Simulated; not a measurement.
The numbers below are computed, except where a source is named.
Species: the fermium ion Fm90+. Configuration: [Ne]. Code: a radial shooting solver on a logarithmic mesh with Libxc functionals. Model: non-relativistic Kohn-Sham, PBE, spin-polarised, spherical densities, point nucleus; relativity is left out, which matters for an element this heavy.

Normalised radial functions P(r) = r R(r), r in bohr:

r,2p
0.001188,0.0254
0.00144,0.0368
0.001745,0.0533
0.002114,0.0768
0.002541,0.1086
0.003079,0.1552
0.003731,0.2206
0.004521,0.3114
0.005477,0.4359
0.006637,0.6042
0.008042,0.8274
0.009744,1.1166
0.01181,1.4806
0.01431,1.9220
0.01733,2.4318
0.021,2.9831
0.02545,3.5258
0.03083,3.9843
0.03736,4.2653
0.04527,4.2777
0.05441,3.9851
0.06593,3.3743
0.07989,2.5500
0.0968,1.6796
0.1173,0.9369
0.1421,0.4272
0.1722,0.1525
0.2086,0.0405

2p: eigenvalue -29460 eV, 0 radial nodes, <r> = 0.0523 bohr, 90 % of the charge inside 0.0839 bohr.

Timing: the run behind this took 0.05 s of wall time on one thread (processor not recorded).
